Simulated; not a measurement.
Consider the ligand exchange at the Sb–C bond: `C[CH2][SbH][OH]` + HBr → `[OH][SbH][Br]` + ethane.

Program: an electronic-structure code. Geometries: PBE0-D4/def2-TZVP. ΔE: electronic, gas phase. CCSD(T)/CBS is the MP2 limit (def2-TZVPP, def2-QZVPP) plus CCSD(T) − MP2 in def2-TZVPP, frozen cores. This one scheme is used for every species. DFT in def2-TZVPP. def2 core potentials past Kr. For Br, Sb outer-core shells are correlated without core-valence functions, which leaves a few kJ/mol of doubt a bond. Scalar relativity is left out up to krypton. One conformer a species, not always the lowest.

CCSD(T)/CBS gives -27.7 kcal/mol.

Question: Another level gave -30.2 kcal/mol. Which?
A. r2SCAN-D4/def2-TZVPP
B. ωB97X-V/def2-TZVPP
C. SCS-MP2/def2-TZVPP
D. CCSD(T)/def2-TZVPP

Answer: A. r2SCAN-D4 -30.2, CCSD(T)/def2-TZVPP -25.5, SCS-MP2/def2-TZVPP -26.7, ωB97X-V -28.7 kcal/mol.

Largest T1 diagnostic among the species: 0.013.

The D4 term adds +1.3 kcal/mol with B3LYP and +0.7 kcal/mol with PBE0; it sums over pairs of atoms, weighted by their polarisabilities, and B3LYP, whose exchange is more repulsive, gets the larger term. In def2-TZVPP, CCSD(T) changes the Hartree–Fock value by +7.1 kcal/mol (the triples alone add +0.5 kcal/mol) and MP2 changes it by +6.6 kcal/mol.

B3LYP here is the variant with VWN-RPA as its local correlation; programs differ in this.

CCSD(T)/CBS has its own doubt, a few kJ/mol and more with outer-core shells, so smaller differences from it don't rank the levels.

Wall-clock times of runs on species here (2 to 11 atoms): PBE0-D4/def2-TZVPP single point (4 runs), 0.5 to 2.9 s each on 2 to 4 threads; CCSD(T)/def2-QZVPP single point (2 runs), 6.5 s to 4.8 min each on 2 threads. They ran on various AMD EPYC and Arm Neoverse processors (where recorded). Some hosts were shared, so the times are rough. The program was a development build.
